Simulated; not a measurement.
One change: `[Cl][Al]1[CH]=[CH]1` becomes `[GeH3][Al]1[CH]=[CH]1`.

PBE0-D4/def2-TZVP geometries, multiplicity 1.

Scalar relativity is left out up to krypton.

```
                                        property  `[Cl][Al]1[CH]=[CH]1`
             LUMO energy (B3LYP/def2-TZVPP) / eV                  -1.35
             HOMO energy (B3LYP/def2-TZVPP) / eV                  -6.61
           HOMO energy (ωB97M-V/def2-TZVPP) / eV                  -8.97
              LUMO energy (PBE0/def2-TZVPP) / eV                  -1.10
               HOMO energy (PBE/def2-TZVPP) / eV                  -5.61
size of the dipole moment (B3LYP/def2-TZVPP) / D                   0.23
```

**Question.** Give the same properties after the change, and the shifts. (An estimate is asked.)

**Answer.** The calculation gave: 
```json
{"property": "LUMO energy (B3LYP/def2-TZVPP) / eV", "`[GeH3][Al]1[CH]=[CH]1`": "-1.34", "shift": "0.01"}
{"property": "HOMO energy (B3LYP/def2-TZVPP) / eV", "`[GeH3][Al]1[CH]=[CH]1`": "-6.22", "shift": "0.39"}
{"property": "HOMO energy (ωB97M-V/def2-TZVPP) / eV", "`[GeH3][Al]1[CH]=[CH]1`": "-8.56", "shift": "0.41"}
{"property": "LUMO energy (PBE0/def2-TZVPP) / eV", "`[GeH3][Al]1[CH]=[CH]1`": "-1.18", "shift": "-0.08"}
{"property": "HOMO energy (PBE/def2-TZVPP) / eV", "`[GeH3][Al]1[CH]=[CH]1`": "-5.28", "shift": "0.33"}
{"property": "size of the dipole moment (B3LYP/def2-TZVPP) / D", "`[GeH3][Al]1[CH]=[CH]1`": "0.91", "shift": "0.68"}
```

With PBE0 the HOMO rises by 0.40 eV and the LUMO falls by 0.08 eV, so the gap narrows by about 0.48 eV. PBE moves the HOMO by 0.33 eV and ωB97M-V by 0.41 eV. Dipoles are sizes alone; their direction can turn.

B3LYP here is the variant with VWN-RPA as its local correlation; programs differ in this.

Positive LUMOs are unbound, so they and the gaps depend on the basis.

Wall times of runs on species here (6 to 9 atoms): PBE0-D4/def2-TZVPP single point (2 runs), 2.9 to 5 s each; B97M-V/def2-TZVPP single point (2 runs), 9.5 to 18 s each; wB97M-V/def2-TZVPP single point (2 runs), 11 to 20 s each; PBE0-D4/def2-TZVP relaxation (2 runs), 18 to 36 s each; PBE0-D4/def2-TZVP vibrational analysis (2 runs), 74 s to 3.7 min each. They ran on 2 threads of Arm Neoverse V1. The hosts were shared with other jobs. The program was a development build.
